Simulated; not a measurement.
Computed with an electronic-structure code on PBE0-D4/def2-TZVP structures; ΔE is electronic, products minus reactants. CBS: MP2 limit from def2 TZ/QZ plus the TZ coupled-cluster correction, frozen cores. Functionals use def2-TZVPP. B3LYP here is the variant with VWN-RPA as its local correlation; programs differ in this. One conformer a species, not always the lowest.

Consider the formal exchange of groups at a B–N bond: `BN=CO` + `BC(C)=C=C` → `BC(B)=C=C` + `C/N=C/O`.

`BN=CO`:

```xyz
8

B    -0.811    0.397    1.257
N    -0.183   -0.137    0.173
C     0.369   -0.658   -0.804
O     1.229   -0.041   -1.632
H    -0.280    0.335    2.330
H    -1.876    0.928    1.114
H     0.216   -1.693   -1.109
H     1.337    0.870   -1.329
```

`BC(C)=C=C`:

```xyz
12

B    -1.153    1.130   -0.687
C    -0.149    0.284    0.105
C     0.296    0.630    1.505
C     0.306   -0.783   -0.518
C     0.738   -1.827   -1.155
H    -1.630    2.114   -0.193
H    -1.463    0.808   -1.794
H    -0.568    0.702    2.171
H     0.987   -0.109    1.912
H     0.788    1.606    1.515
H     0.221   -2.778   -1.085
H     1.626   -1.776   -1.777
```

`BC(B)=C=C`:

Cartesian coordinates in Å:
```
B -1.297 -0.039 -1.240
C 0.012 -0.137 -0.424
B 1.358 -0.669 -0.963
C -0.023 0.268 0.837
C -0.057 0.665 2.067
H -1.309 -0.391 -2.383
H -2.294 0.385 -0.734
H 2.320 -0.711 -0.253
H 1.435 -1.041 -2.097
H 0.161 1.695 2.324
H -0.305 -0.026 2.866
```

`C/N=C/O`:

Z-matrix (Å, degrees):
```
C
N 1 1.439
H 1 1.093 2 109.7
H 1 1.099 2 113.7 3 121.4
H 1 1.093 2 109.7 3 -117.1
C 2 1.254 1 118.2 3 -121.4
O 6 1.339 2 122.8 1 180.0
H 6 1.094 2 125.9 1 0.0
H 7 0.968 6 106.5 2 0.0
```

```csv
level,ΔE (kJ/mol),difference from CCSD(T)/CBS
PBE-D4,118.6,14.5
r2SCAN-D4,114.3,10.2
PBE0-D4,111.1,7.0
B3LYP-D4,112.9,8.8
ωB97X-V,102.2,-1.9
ωB97M-V,106.4,2.3
B2PLYP,108.3,4.2
PBE,118.6,14.5
r2SCAN,114.2,10.1
PBE0,111.0,6.9
B3LYP,112.9,8.8
HF/def2-TZVPP,86.6,-17.5
MP2/def2-TZVPP,104.3,0.2
SCS-MP2/def2-TZVPP,101.0,-3.1
CCSD/def2-TZVPP,101.2,-2.9
CCSD(T)/def2-TZVPP,103.3,-0.8
HF/def2-QZVPP,86.3,-17.8
MP2/def2-QZVPP,104.7,0.6
SCS-MP2/def2-QZVPP,101.4,-2.7
HF/CBS(def2),86.3,-17.8
MP2/CBS(def2),105.1,1.0
CCSD/CBS(def2),102.0,-2.1
CCSD(T)/CBS,104.1,0
```

Largest T1 diagnostic among the species: 0.015.

In def2-TZVPP, CCSD(T) changes the Hartree–Fock value by +16.7 kJ/mol (the triples alone add +2.1 kJ/mol) and MP2 changes it by +17.7 kJ/mol. From PBE to PBE0 (25 % exact exchange), in def2-TZVPP and without D4, ΔE moves by −7.6 kJ/mol.

CCSD(T)/CBS has its own doubt, a few kJ/mol and more with outer-core shells, so smaller differences from it don't rank the levels.

Wall-clock times of runs on species here (8 to 12 atoms): PBE-D4/def2-TZVPP single point (4 runs), 1.2 to 3.1 s each on 2 to 4 threads; B3LYP-D4/def2-TZVPP single point (4 runs), 1.6 to 5 s each on 2 to 4 threads; wB97X-V/def2-TZVPP single point (4 runs), 3.2 to 11 s each on 2 to 4 threads; wB97M-V/def2-TZVPP single point (4 runs), 4 to 14 s each on 2 to 4 threads; MP2/def2-QZVPP single point (4 runs), 10 to 25 s each on 2 to 4 threads; PBE0-D4/def2-TZVP vibrational analysis (3 runs), 50 s to 2.8 min each on 2 threads. They ran on various Arm Neoverse and Intel Xeon processors. The hosts were shared, and the program was a development build.
